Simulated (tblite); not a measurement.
Compound: C6H5O3 (doublet state).
Bonds: O1–C2, C2–C3, C3–C4 (double), C4–C5, C5–O6 (double), C5–C7, C7–C8 (double), C8–O9, C3–O9. Hydrogens: H10, H11 on C2; H12 on C4; H13 on C7; H14 on C8.
Bond orders are those of one Lewis drawing.

Computed with GFN2-xTB (tblite), gas phase: L-BFGS steps from a force-field or distance-geometry start until the largest atomic force falls under 0.01 eV/Å.

At the end of the run (lengths in Å): C3–O9 1.338, C8–O9 1.337, C2–H10 1.111, C5=O6 1.215, C4–H12 1.077, O1–C2 1.312, C4–C5 1.466, O1–C2–C3 112.2°, C4–C5–C7 112.3°, O6–C5–C7 124.8°, C3–C4–C5 121.1°, O1–C2–C3–C4 -109°, H10–C2–C3–C4 19°, H12–C4–C3–C2 -4°.

Problem. These geometries were met on the way; a selection of coordinates is given. Order them by energy above the end point, lowest first.
A. C3–O9 1.390, C8–O9 1.375, C2–H10 1.088, C5=O6 1.230, C4–H12 1.070, O1–C2 1.325, C4–C5 1.469, O1–C2–C3 105.9°, C4–C5–C7 117.7°, O6–C5–C7 120.7°, C3–C4–C5 118.1°, O1–C2–C3–C4 -91°, H10–C2–C3–C4 36°, H12–C4–C3–C2 4°
B. C3–O9 1.338, C8–O9 1.340, C2–H10 1.109, C5=O6 1.215, C4–H12 1.078, O1–C2 1.313, C4–C5 1.463, O1–C2–C3 111.1°, C4–C5–C7 112.1°, O6–C5–C7 124.8°, C3–C4–C5 121.2°, O1–C2–C3–C4 -89°, H10–C2–C3–C4 37°, H12–C4–C3–C2 -1°
C. C3–O9 1.327, C8–O9 1.336, C2–H10 1.121, C5=O6 1.217, C4–H12 1.084, O1–C2 1.311, C4–C5 1.468, O1–C2–C3 109.3°, C4–C5–C7 114.2°, O6–C5–C7 123.4°, C3–C4–C5 119.2°, O1–C2–C3–C4 -89°, H10–C2–C3–C4 37°, H12–C4–C3–C2 0°
D. C3–O9 1.341, C8–O9 1.339, C2–H10 1.118, C5=O6 1.215, C4–H12 1.076, O1–C2 1.315, C4–C5 1.458, O1–C2–C3 111.0°, C4–C5–C7 112.8°, O6–C5–C7 124.4°, C3–C4–C5 120.6°, O1–C2–C3–C4 -88°, H10–C2–C3–C4 37°, H12–C4–C3–C2 -2°
E. C3–O9 1.352, C8–O9 1.351, C2–H10 1.107, C5=O6 1.198, C4–H12 1.092, O1–C2 1.314, C4–C5 1.478, O1–C2–C3 107.2°, C4–C5–C7 115.1°, O6–C5–C7 122.2°, C3–C4–C5 119.2°, O1–C2–C3–C4 -90°, H10–C2–C3–C4 37°, H12–C4–C3–C2 2°

Solution. B (0.011 eV), D (0.021 eV), C (0.055 eV), E (0.142 eV), A (0.272 eV).

```tsv
step	E above end (eV)	rms distance from the end, all atoms (Å)	largest force (eV/Å)	rms shift of all bonds from the end (Å)
7	0.011	0.168	0.111	0.002
4	0.021	0.169	0.420	0.004
3	0.055	0.171	0.591	0.005
1	0.142	0.175	1.438	0.010
0	0.272	0.178	1.697	0.020
```

Rows stand in the order of the answer.

The GFN2-xTB geometry optimisation behind this (14 atoms in its input) needed 0.42 s on one thread of Arm Neoverse V2, with a peak memory of 0.18 GiB. The host was shared with other jobs, which can slow a run.
